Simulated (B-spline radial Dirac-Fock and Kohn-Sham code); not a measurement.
**Lr⁵⁸⁺: scattering cross sections and density moments**

System: Lr⁵⁸⁺, 1s2 2s2 2p6 3s2 3p6 3d10 4s2 4p6 4d9.

The run's input, task.json:

```json
{"items": [{
  "Z": 103,
  "q": 58,
  "cfg": [[1, 0, 2], [2, 0, 2], [2, 1, 6], [3, 0, 2], [3, 1, 6], [3, 2, 10], [4, 0, 2], [4, 1, 6], [4, 2, 9]],
  "A": 266,
  "rrms": 5.9465,
  "do": ["scatter"],
  "s": [0.0, 0.05, 0.1, 0.15, 0.2, 0.25, 0.3, 0.35, 0.4, 0.45, 0.5, 0.6, 0.7, 0.8, 0.9, 1.0, 1.1, 1.2, 1.4, 1.6, 1.8, 2.0, 2.5, 3.0, 3.5, 4.0, 5.0, 6.0],
  "pz": [0, 0.1, 0.15, 0.21, 0.31, 0.45, 0.66, 0.97, 1.4, 2.1, 3.0, 4.4, 6.4, 9.4, 14.0, 20.0, 29.0, 43.0, 63.0, 91.0, 130.0],
  "hv_scatter": [5000, 8047.8, 10000, 20000, 30000, 50000, 100000, 500000]
}]}
```

Command: `python xray_run.py task.json out`

Model: configuration-average Dirac-Fock orbitals. Program: a radial B-spline solver.

- Sum of ⟨r⟩: 7.102 bohr
- Sum of ⟨r²⟩: 1.706 bohr²
- Sum of ⟨1/r⟩: 860.39 per bohr
- Langevin diamagnetic susceptibility: -1.35 × 10⁻⁶ cm³/mol
- Lamb shielding (α²/3)Σ⟨1/r⟩: 15270 ppm

Coherent scattering is the Thomson cross section weighted by f₀², without anomalous dispersion; incoherent scattering is Klein-Nishina weighted by S. The Lamb formula is the non-relativistic shielding expression. Electron correlation is left out. A dash stands where the photon energy is too low for the impulse approximation behind that column.

```
hν (keV)  coherent (b)  incoherent (b)  incoherent per electron (b)
       5          1288               –                            –
  8.0478          1204               –                            –
      10          1137               –                            –
      20         774.3               –                            –
      30         522.6           7.760                        0.172
      50         287.7           11.37                        0.253
     100         104.5           14.59                        0.324
     500         6.616           12.12                        0.269
```

Incoherent scattering overtakes coherent scattering between 100 and 500 keV.

Values without a named source are computed, but for edge energies of neutral atoms, which are taken from tables.
